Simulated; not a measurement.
`O[SiH](O)O[SiH](O)F` + `CC[O][GeH]([CH3])[F]` → `C[SiH](O)O[SiH](O)O` + `CC[O][GeH]([F])[F]`  (redistribution)

Calculated with an electronic-structure code (gas phase, PBE0-D4/def2-TZVP geometries, no zero-point term in ΔE). CCSD(T)/CBS is the MP2 limit (def2-TZVPP, def2-QZVPP) plus CCSD(T) − MP2 in def2-TZVPP, frozen cores. For Ge outer-core shells are correlated without core-valence functions, which leaves a few kJ/mol of doubt a bond. Scalar relativity is left out up to krypton. Each species was taken in one conformer, which may not be the lowest.

```csv
level,ΔE (kcal/mol)
CCSD(T)/def2-TZVPP,20.6
CCSD/CBS(def2),22.2
```

**Question.** What does CCSD(T)/CBS give? (Estimate.)

**Answer.** The program gave: +21.8 kcal/mol. The listed levels differ from it by -1.2, 0.4 kcal/mol.

Largest T1 diagnostic among the species: 0.012.

From PBE to PBE0 (25 % exact exchange), in def2-TZVPP and without D4, ΔE moves by +0.8 kcal/mol.

CCSD(T)/CBS has its own doubt, a few kJ/mol and more with outer-core shells, so smaller differences from it don't rank the levels.

Wall-clock times of runs on species here (12 to 15 atoms): PBE0-D4/def2-TZVPP single point (4 runs), 2.2 to 17 s each; PBE0-D4/def2-TZVP vibrational analysis, 2.6 min. They ran on one NVIDIA H100 GPU, with 2 threads of AMD EPYC 7R13 (where recorded). Some hosts and some GPUs were shared, so the times are rough. The program was a development build.
